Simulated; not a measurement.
input.yaml

```yaml
crystal:
  periodic: [false, false, false]
  atoms:
    - { symbol: Ge, position_ang: [-0.3063, 0.5013, -0.1225] }
    - { symbol: F, position_ang: [-0.1737, -1.6017, -0.1978] }
    - { symbol: F, position_ang: [-0.9081, 0.4086, -1.7166] }
    - { symbol: F, position_ang: [-1.551, 0.3398, 1.0356] }
    - { symbol: F, position_ang: [0.0269, 2.2028, -0.0695] }
    - { symbol: H, position_ang: [0.921, -1.5721, 0.2851] }
    - { symbol: Cl, position_ang: [1.9913, -0.2787, 0.7857] }
basis:
  gaussian: { orbitals: def2-SVP }
hamiltonian:
  xc: b3lyp
  dispersion: d4
relax:
  f_tol: 0.15
  max_steps: 25
  restrain:
    - { distance: [0, 6], at: 2.22, k: 30.0 }
    - { distance: [5, 1], at: 0.88, k: 30.0 }
    - { distance: [0, 1], at: 3.07, k: 30.0 }
    - { distance: [5, 6], at: 2.63, k: 30.0 }
output:
  orbitals: {}
```

Run as:

```bash
$ dft run input.yaml --threads 2 --pin off --max-ram 3072MiB --backend cpu --events-out ev --progress --plain --runs-dir out
```

Hardware: 2 threads of Arm Neoverse V1, on a shared host.

Roughly how long does this run take, and how much memory?

26 s, with a peak of 0.28 GiB, for 7 ionic steps.
